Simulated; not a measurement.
Og, 118 electrons, occupied as [Rn] 5f14 6d10 7s2 7p6 (a chosen configuration; the ground configuration is not known).

All-electron calculation, non-relativistic Kohn-Sham, exchange-only B88, spin-polarised, spherical densities, point nucleus; relativity is left out, which matters for an element this heavy. Program: a radial shooting solver on a logarithmic mesh with Libxc functionals.

Energy parts (hartree):
total: -46324.3696
kinetic: 46324.3696
electron-nucleus: -109611.0954
Hartree: 17608.1365
exchange: -645.7802

Orbitals (lengths in bohr, moments of r in powers of bohr; <r^-3> diverges for s and p1/2; r(max) is where P^2 peaks; r(90%) holds 90 % of the orbital's charge):
| orbital | occ. | eigenvalue (hartree) | r(90%) | <r^-3> | <r^2> | r(max) |
|---|---|---|---|---|---|---|
| 1s | 2 | -6190.324 | 0.0227 | - | 0.0002186 | 0.008502 |
| 2s | 2 | -1130.238 | 0.0811 | - | 0.003296 | 0.04570 |
| 2p | 6 | -1102.245 | 0.0718 | 61120 | 0.002405 | 0.03527 |
| 3s | 2 | -310.8074 | 0.188 | - | 0.01915 | 0.1217 |
| 3p | 6 | -296.3484 | 0.181 | 14560 | 0.01726 | 0.1135 |
| 3d | 10 | -269.2901 | 0.161 | 2719 | 0.01278 | 0.08756 |
| 4s | 2 | -91.11649 | 0.376 | - | 0.07920 | 0.2573 |
| 4p | 6 | -83.87666 | 0.375 | 4224 | 0.07766 | 0.2526 |
| 4d | 10 | -70.23628 | 0.369 | 746.7 | 0.07297 | 0.2384 |
| 4f | 14 | -50.96205 | 0.347 | 216.2 | 0.06089 | 0.1939 |
| 5s | 2 | -24.15017 | 0.714 | - | 0.2909 | 0.4971 |
| 5p | 6 | -20.87916 | 0.732 | 1246 | 0.3028 | 0.5027 |
| 5d | 10 | -14.87891 | 0.774 | 201.2 | 0.3306 | 0.5135 |
| 5f | 14 | -7.01319 | 0.871 | 47.38 | 0.3989 | 0.5314 |
| 6s | 2 | -4.82157 | 1.42 | - | 1.151 | 0.9671 |
| 6p | 6 | -3.62167 | 1.52 | 288.1 | 1.301 | 1.013 |
| 6d | 10 | -1.61952 | 1.82 | 36.32 | 1.808 | 1.137 |
| 7s | 2 | -0.51060 | 3.39 | - | 6.276 | 2.106 |
| 7p | 6 | -0.23450 | 4.17 | 34.32 | 9.121 | 2.402 |

The highest occupied level is 7p at -6.381 eV. Virial ratio -V/T = 2.00000. Summed over all electrons, <r^2> = 109.2 bohr^2, which gives a Langevin (diamagnetic) susceptibility term of -86.5 x 10^-6 cm^3/mol. The electron density at the nucleus is 1.196e+06 e/bohr^3. The density falls to 0.001 e/bohr^3 at r = 4.95 bohr.

Time and hardware: the calculation behind this took 0.51 s (wall time) on one thread (processor not recorded).
